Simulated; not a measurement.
A nudged elastic band was laid between two geometries of C₂H₅BOS (10 atoms, charge 0, multiplicity 1).

These are results of RHF/def2-SVP, not measurements.

```json
{
 "movable images": "5",
 "climbing image": "yes",
 "spring": "5.0 eV/Å²",
 "optimiser": "quadratic models (default)",
 "start path": "IDPP",
 "force threshold": "0.05 eV/Å",
 "iteration limit": "60",
 "end points": "relaxed"
}
```

Image 0:

```xyz
10
Properties=species:S:1:pos:R:3
C -0.828 -1.030 -1.974
C -0.567 -0.526 -0.781
S 0.961 0.279 -0.383
B 0.721 0.760 1.352
O 1.727 1.408 1.958
H -1.777 -1.514 -2.169
H -0.119 -0.981 -2.791
H -1.296 -0.589 0.018
H -0.306 0.500 1.915
H 1.568 1.642 2.858
```

Image 6:

```xyz
10
Properties=species:S:1:pos:R:3
C -0.757 -0.991 -1.946
C -0.597 -0.520 -0.722
S 0.876 0.307 -0.189
B 0.510 0.735 1.547
O 1.408 1.386 2.300
H -1.677 -1.490 -2.222
H 0.007 -0.899 -2.708
H -1.375 -0.623 0.023
H -0.541 0.436 2.032
H 2.230 1.609 1.889
```

What changes between the two ends?

No bond is made or broken. The dihedral S3–B4–O5–H10 changes from -180 to 0° by way of a nearly straight angle B4–O5–H10 (up to 179°), not by a turn about the bond.

What energy profile does the band end with?

The forces met the threshold. The highest image is number 3 of 0 to 6, 14.9 kcal/mol above the ends, which have the same energy within 2 meV. A vibrational analysis at the climbing image gives 2 clearly imaginary modes (931i, 548i cm⁻¹): a point of higher order. A lower path may pass nearby, or the ends, which weren't checked, may share the extra mode.

| image | path coordinate (Å) | energy (kcal/mol) | angle B4–O5–H10 (°) |
| --- | --- | --- | --- |
| 0 | 0.00 | 0.0 | 115 |
| 1 | 0.31 | 1.1 | 122 |
| 2 | 0.61 | 7.8 | 145 |
| 3 | 0.92 | 14.9 | 179 |
| 4 | 1.23 | 7.6 | 145 |
| 5 | 1.54 | 1.3 | 124 |
| 6 | 1.86 | 0.0 | 117 |

What is the geometry of the highest image?


```xyz
10
Properties=species:S:1:pos:R:3:forces:R:3
C -0.722 -1.006 -2.036 0.00 0.00 0.00
C -0.567 -0.536 -0.811 0.00 0.00 0.00
S 0.898 0.296 -0.265 0.00 0.00 0.00
B 0.513 0.712 1.475 0.01 0.02 0.02
O 1.416 1.347 2.192 0.00 -0.01 -0.01
H -1.638 -1.508 -2.319 0.00 0.00 0.00
H 0.046 -0.909 -2.794 0.00 0.00 0.00
H -1.351 -0.646 -0.072 0.00 0.00 0.00
H -0.555 0.397 1.925 0.00 0.00 0.00
H 2.043 1.801 2.709 -0.01 0.00 0.00
```

Time of the run: 100 s on 1 thread of Intel(R) Xeon(R) Processor @ 2.70GHz, on a shared host, peak memory 0.2 GiB.
